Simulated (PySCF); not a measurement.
## `C[O]1CC[O](C)->[Mg]<-1([Cl])[Cl]`, C4H10Cl2MgO2

Cartesian coordinates in Å; atom numbers follow the order of the lines, from 1:
```xyz
19

Mg    1.490    0.004    1.042
Cl    0.891   -0.065    3.146
Cl    3.251    0.074   -0.257
O     0.190    1.430    0.070
C     0.701    2.223   -0.982
C    -0.957    0.682   -0.256
C    -0.562   -0.688   -0.809
O     0.138   -1.428    0.164
C    -0.676   -2.221    1.004
H    -0.031    2.989   -1.267
H     0.969    1.623   -1.856
H     1.603    2.698   -0.601
H    -1.504    0.548    0.683
H    -1.588    1.225   -0.972
H    -1.444   -1.239   -1.157
H     0.136   -0.554   -1.642
H    -1.183   -2.995    0.416
H    -1.413   -1.622    1.545
H    -0.010   -2.685    1.730
```

Method: GIAO BP86/def2-SVP magnetisability, rotational g tensor and spin-rotation constants, non-relativistic, gas phase (PySCF). Geometry: GFN2-xTB.

Question: Give the nuclear spin-rotation constants along the inertial axes (H = +C I·J) beside the isotropic shieldings.

Answer: Rotational constants 0.9508, 0.8512, 0.6758 GHz. A star marks the isotopologue with that one atom substituted, in its own axes.
| atom | isotope | Caa (kHz) | Cbb (kHz) | Ccc (kHz) | mean (kHz) | σ (ppm) |
| --- | --- | --- | --- | --- | --- | --- |
| Cl2 | 35Cl | 0.061 | 0.067 | 0.040 | 0.056 | 1030.9 |
| Cl3 | 35Cl | 0.063 | 0.066 | 0.040 | 0.056 | 1030.7 |
| H10 | 1H | -0.103 | -0.028 | -0.023 | -0.052 | 28.6 |
| H11 | 1H | -0.070 | -0.086 | 0.007 | -0.050 | 28.0 |
| H12 | 1H | -0.083 | 0.019 | -0.064 | -0.043 | 27.7 |
| H13 | 1H | 0.030 | -0.096 | -0.050 | -0.038 | 27.1 |
| H14 | 1H | -0.080 | -0.005 | -0.065 | -0.050 | 28.7 |
| H15 | 1H | -0.083 | -0.003 | -0.065 | -0.050 | 28.8 |
| H16 | 1H | 0.029 | -0.095 | -0.050 | -0.038 | 27.1 |
| H17 | 1H | -0.104 | -0.029 | -0.022 | -0.052 | 28.6 |
| H18 | 1H | -0.071 | -0.085 | 0.007 | -0.050 | 28.0 |
| H19 | 1H | -0.080 | 0.017 | -0.064 | -0.042 | 27.7 |
| Mg1 | 25Mg* | -0.045 | -0.079 | -0.057 | -0.060 | 506.9 |
| O4 | 17O* | -0.066 | -0.035 | -0.046 | -0.049 | 322.4 |
| C5 | 13C* | 0.128 | 0.179 | 0.155 | 0.154 | 133.5 |
| C6 | 13C* | 0.203 | 0.145 | 0.155 | 0.167 | 125.5 |

For the geometry as given, no vibrational averaging.

Timing: the PySCF run behind this (19 atoms in its input) took 43 s (wall time) on one thread of Arm Neoverse V2, with a peak memory of 0.71 GiB. The host was shared with other jobs, which can slow a run.
